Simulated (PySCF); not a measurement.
## Vertical excitation energies

Species: B(CNMe)H3, C2H6BN.
SMILES: `[H]B([H])([H])<-[C-]#[N+]C`

Method: TDDFT wB97X-D/def2-SVPD, vertical, gas phase, core orbitals frozen in the response (PySCF 2.14.0, density-fitted response routines). Isolated species at its PBE0-D3(BJ)/def2-SVP geometry, gas phase.

| state | E (eV) | E (kJ/mol) | λ (nm) | f | \|μ\| (D) | main configurations (H = HOMO, L = LUMO) |
| --- | --- | --- | --- | --- | --- | --- |
| S1 | 6.41 | 619 | 193.3 | 0.0000 | 0.00 | H-1/H→L/L+1 (≥94%) |
| S2 | 6.64 | 640 | 186.8 | 0.020 | 0.89 | H-1/H→L/L+1 (≥85%) |
| S3 | 6.64 | 640 | 186.8 | 0.020 | 0.89 | H-1/H→L/L+1 (≥85%) |
| S4 | 7.88 | 760 | 157.4 | 0.054 | 1.35 | H-1/H→L+2 (≥76%), H-1/H→L+3 (≥14%) |
| S5 | 7.88 | 760 | 157.4 | 0.053 | 1.33 | H-1/H→L+2 (≥76%), H-1/H→L+3 (≥14%) |
| S6 | 7.90 | 762 | 156.9 | 0.967 | 5.68 | H-1/H→L/L+1 (≥91%) |
| S7 | 8.65 | 835 | 143.3 | 0.0000 | 0.01 | H-4→L/L+1 (≥46%), H-3→L/L+1 (≥45%) |
| S8 | 8.75 | 844 | 141.7 | 0.036 | 1.04 | H-2→L/L+1 (≥75%) |
| S9 | 8.75 | 844 | 141.7 | 0.036 | 1.04 | H-2→L/L+1 (≥75%) |

Triplets (Tamm–Dancoff): T1 5.84 eV, H-1/H→L/L+1 (≥87%); T2 6.13 eV, H-1/H→L/L+1 (≥92%); T3 6.13 eV, H-1/H→L/L+1 (≥92%).

The lowest singlet lies at 6.41 eV (193 nm, vacuum ultraviolet) and is dark (f under 0.0005); its leading configuration is HOMO-1/HOMO→LUMO/LUMO+1 (≥94%). The most intense listed level is S6 at 7.90 eV (157 nm, f = 0.967), 1.49 eV above S1. S2/S3, S4/S5 and S8/S9 lie within about 0.01 eV of each other in each set; the point group C3v has degenerate representations, and within a degenerate level the listed configurations can mix freely. Löwdin shares by element: HOMO (one of a set within 0.03 eV) hydrogen 38% or more, boron 37%, carbon 10% or more (atoms not listed hold the other 15%); LUMO (one of a set within 0.03 eV) carbon 43%, nitrogen 28%, boron 11% (atoms not listed hold the other 18%). The listed states span 2.34 eV, and the widest gap between neighbours is 1.24 eV (S3 to S4). The oscillator strengths of these states sum to 1.186; summed over the whole spectrum of an exact calculation they would give the number of electrons, 30 (Thomas–Reiche–Kuhn). Weighted by f, the mean energy of these states is 7.91 eV. The vertical ionisation energy (ΔSCF) is 10.50 eV, 1.75 eV above S9. Orbitals of the list HOMO-3 to LUMO+2 that lie within 0.01 eV of each other are written together with a slash and their weights summed (≥ marks a lower bound); for degenerate orbitals outside that list single weights are arbitrary. Only the lowest 10 singlets were computed, as vertical energies without vibronic structure. The highest level found (8.89 eV, f 0.031 so far) is left out, since the window may have cut off a degenerate partner.

Time and hardware: the TDDFT wB97X-D/def2-SVPD run behind this (10 atoms in its input) took 21 s (wall time) on one thread (processor not recorded).
